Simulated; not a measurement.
Reactions of Br2GaH, SMILES `[Br][GaH][Br]`.

Program: an electronic-structure code. Geometries: PBE0-D4/def2-TZVP. ΔE: electronic, gas phase. CBS: MP2 limit from def2 TZ/QZ plus the TZ coupled-cluster correction, frozen cores. This one scheme is used for every species. Elements past krypton have def2 core potentials. For Br, Ga, I, Mg outer-core shells are correlated without core-valence functions, which leaves a few kJ/mol of doubt a bond. Scalar relativity is left out up to krypton. One conformer a species, not always the lowest.

Order these by ΔE at CCSD(T)/CBS, lowest first. (Estimate.)
A. `[Br][GaH][Br]` + `ClC1BC1` → `[Cl][GaH][Br]` + `BrC1BC1`
B. `[Br][GaH][Br]` + `O=C(O)O[SiH3]` → `[SiH3][O][Ga]([Br])[Br]` + `O=CO`
C. `[Br][GaH][Br]` + `[NH2][Mg][Br]` → `[NH2][Ga]([Br])[Br]` + `[MgH][Br]`
D. `[Br][GaH][Br]` + `OI` → `[OH][GaH][Br]` + `BrI`
E. `[Br][GaH][Br]` + `[CH3][Al]([Cl])[I]` → `[Cl][Ga]([Br])[Br]` + `[CH3][AlH][I]`

B (-0.75 eV), D (-0.49 eV), A (-0.03 eV), C (+0.14 eV), E (+0.66 eV).

Largest T1 diagnostic: 0.016, for `O=CO`.

Wall-clock times of runs on species here: PBE0-D4/def2-TZVP vibrational analysis (16 runs), 5 s to 2.8 min each. They ran on 2 to 4 threads of various AMD EPYC, Arm Neoverse and Intel Xeon processors (where recorded), plus one NVIDIA H100 GPU for 2 of the runs. Some shared hosts and GPUs; development build.
